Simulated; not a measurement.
Results of a calculation; reference values are marked as such.
All-electron atom: Tc4+ in [Ar] 3d10 4s1.75 4p6 4d3 5s0.25 (fractional occupations, a model configuration). Level of theory: scalar-relativistic Kohn-Sham, LDA (Slater exchange, Perdew-Zunger correlation), spin-unpolarised, spherical densities, point nucleus (a radial shooting solver on a logarithmic mesh with Libxc functionals).

Unscreened Slater integrals over Kohn-Sham orbitals (hartree).

F0(5s,5s): 0.37323
F0(5s,4d): 0.44044
G2(5s,4d): 0.081011
F0(5s,4p): 0.45821
G1(5s,4p): 0.040306
F0(5s,4s): 0.46401
G0(5s,4s): 0.027088
F0(4d,4d): 0.63272
F2(4d,4d): 0.32261
F4(4d,4d): 0.21316
F0(4d,4p): 0.69840
F2(4d,4p): 0.34964
G1(4d,4p): 0.43938
G3(4d,4p): 0.27012
F0(4d,4s): 0.72057
G2(4d,4s): 0.32251
F0(4p,4p): 0.79167
F2(4p,4p): 0.41709
F0(4p,4s): 0.82531
G1(4p,4s): 0.56093
F0(4s,4s): 0.86439

Derived for the open shells (J is the average intra-shell exchange parameter used in DFT+U). 4d: Racah B = F2/49 - 5 F4/441 = 0.004167 hartree, C = 35 F4/441 = 0.01692 hartree, C/B = 4.06, F4/F2 = 0.661, J = (F2 + F4)/14 = 0.03827 hartree.

Cost: the run behind this took 0.14 s on one thread (processor not recorded).
